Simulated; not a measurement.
All-electron atom: Te2+ in [Kr] 4d10 5s2 5p2. Calculated with a radial shooting solver on a logarithmic mesh with Libxc functionals: Dirac Kohn-Sham, BP86, spin-unpolarised, spherical densities, point nucleus; open shells fill j = l - 1/2 first.

Normalised radial functions P(r) = r R(r) (large component), r in bohr:

r           4p1/2    4p3/2    5p1/2
0.001506   0.0050   0.0018   0.0017
0.002025   0.0074   0.0031   0.0025
0.002723   0.0112   0.0054   0.0037
0.00369    0.0174   0.0096   0.0058
0.004961   0.0269   0.0166   0.0090
0.00667    0.0420   0.0284   0.0140
0.00904    0.0663   0.0485   0.0221
0.01215    0.1024   0.0798   0.0341
0.01634    0.1555   0.1277   0.0517
0.02197    0.2285   0.1963   0.0760
0.02978    0.3220   0.2882   0.1071
0.04003    0.4157   0.3864   0.1381
0.05382    0.4751   0.4599   0.1575
0.07236    0.4389   0.4490   0.1447
0.09807    0.2331   0.2761   0.0750
0.1319    -0.1401  -0.0738  -0.0501
0.1773    -0.5511  -0.4920  -0.1851
0.2383    -0.7168  -0.7072  -0.2318
0.323     -0.3624  -0.4259  -0.0974
0.4343     0.4129   0.3095   0.1687
0.5839     1.1181   1.0426   0.3594
0.7913     1.2593   1.2554   0.2507
1.064      0.8625   0.9054  -0.1389
1.43       0.3797   0.4213  -0.5591
1.923      0.1035   0.1227  -0.7561
2.606      0.0148   0.0192  -0.6428
3.504      0.0010   0.0015  -0.3606
4.711      0.0000   0.0000  -0.1250
6.334      0.0000   0.0000  -0.0247
8.584      0.0000   0.0000  -0.0022
11.54      0.0000   0.0000  -0.0001

4p1/2: eigenvalue -140.18 eV, 2 radial nodes at r = 0.119, 0.375 bohr, <r> = 0.801 bohr, 90 % of the charge inside 1.17 bohr. 4p3/2: eigenvalue -130.44 eV, 2 radial nodes at r = 0.125, 0.388 bohr, <r> = 0.830 bohr, 90 % of the charge inside 1.22 bohr. 5p1/2: eigenvalue -23.011 eV, 3 radial nodes at r = 0.118, 0.363, 0.970 bohr, <r> = 2.29 bohr, 90 % of the charge inside 3.34 bohr.

Run time: the calculation behind this took 0.15 s (wall time) on one thread of AMD EPYC 7R43. The host was shared with other jobs, which can slow a run.
